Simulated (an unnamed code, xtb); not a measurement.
Molecule: SnF₂ (charge 0, triplet). This is an excited triplet: at this geometry the singlet lies 3.19 eV lower at RI-MP2/CBS(def2-TZVPPD,def2-QZVPPD)+[CCSD(T)-MP2]/def2-TZVPPD. SMILES: [F][Sn][F]

Atoms: Sn1, F2, F3. Bonds: Sn1-F2, Sn1-F3.

Optimised bond lengths (Å) and angles (degrees) at several levels: GFN-FF with xtb; GFN2-xTB with xtb; PBE/def2-TZVP with the unnamed code; B3LYP-D3(BJ)/def2-TZVP with the unnamed code; PBE0/def2-TZVP with the unnamed code; wB97X-V/def2-TZVP with the unnamed code; MP2/def2-TZVP with the unnamed code. GFN-FF is a force field and takes no account of spin, so its geometry is not specific to the triplet.

| coordinate | GFN-FF | GFN2-xTB | PBE/def2-TZVP | B3LYP-D3(BJ)/def2-TZVP | PBE0/def2-TZVP | wB97X-V/def2-TZVP | MP2/def2-TZVP |
|---|---|---|---|---|---|---|---|
| Sn1-F2 | 1.876 | 2.265 | 1.964 | 1.949 | 1.927 | 1.924 | 1.922 |
| F2-Sn1-F3 | 102.7 | 125.6 | 116.3 | 115.4 | 114.4 | 114.1 | 111.2 |
